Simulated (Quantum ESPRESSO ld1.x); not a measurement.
Values are calculated unless marked as measured or tabulated.
One sound ld1.x (Quantum ESPRESSO 7.5) input for the astatine ion At3+ gives E = -21263.826 hartree in 31 iterations:

```
 &input
    zed=85.0,
    iswitch=1,
    rel=0,
    dft='PBESOL',
    config='[Hg] 6p2',
    prefix='ld1',
    max_out_wfc=37,
    file_charge='ld1.rho',
 /
```

Changed or added lines, one case at a time, and what came of them:

- rel=2 cau_fact=60.84: crashed. The program stops in dirsol with "no classical turning point found": with c below Z the Dirac equation of a point nucleus has no 1s solution.
- xmin=-1.0: refused. The program stops in ld1_readin with "wrong xmin": xmin is refused above -2.
- lsd=2: refused. The program stops in ld1_readin with "lsd not correct": lsd takes 0 or 1.
- config='[Hg] 6p2 2d1': refused. The program stops in el_config with "main/angular quantum number mismatch": l must be smaller than n.
- dft='HF': refused. The program stops in ld1_setup with "HF not implemented yet": ld1.x has no Hartree-Fock; KLI and OEP are its exact-exchange options.
- config='[Hg] 6p2 6p2': refused. The program stops in el_config with "wavefunction 6P found too many times": a shell may stand twice only as spin up and down (lsd = 1) or as its two j (rel = 2, l > 0), within their capacities.
- config='[Hg] 6p2 7s4': refused. The program stops in el_config with "wrong occupancy:4": an s shell holds at most 2 electrons.
